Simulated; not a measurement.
The numbers below are computed, except where a source is named.
Bk II, configuration [Rn] 5f9 7s1. Code: a radial shooting solver on a logarithmic mesh with Libxc functionals. Model: Dirac Kohn-Sham, PBE, spin-unpolarised, spherical densities, point nucleus; open shells are shared between the two j in proportion to 2j + 1; speed of light set to 411.108 atomic units (3 times the physical value, a model run).

Spin-orbit splittings of the eigenvalues, e(l+1/2) - e(l-1/2), with zeta = 2 splitting/(2l+1) and mean radii in bohr:

| shell | occ. | splitting (eV) | zeta (eV) | <r> j=l-1/2 | <r> j=l+1/2 |
|---|---|---|---|---|---|
| 2p | 6 | 394.5 | 263.0 | 0.05354 | 0.05461 |
| 3p | 6 | 90.39 | 60.26 | 0.1503 | 0.1521 |
| 3d | 10 | 24.63 | 9.854 | 0.1314 | 0.1320 |
| 4p | 6 | 23.95 | 15.97 | 0.3348 | 0.3383 |
| 4d | 10 | 5.999 | 2.400 | 0.3325 | 0.3337 |
| 4f | 14 | 1.799 | 0.5141 | 0.3168 | 0.3173 |
| 5p | 6 | 5.966 | 3.977 | 0.7106 | 0.7182 |
| 5d | 10 | 1.254 | 0.5015 | 0.7892 | 0.7922 |
| 5f | 9 | 0.1931 | 0.05518 | 1.128 | 1.132 |
| 6p | 6 | 0.8559 | 0.5706 | 1.763 | 1.789 |

Run time: the run behind this took 0.18 s (wall time) on one thread (processor not recorded).
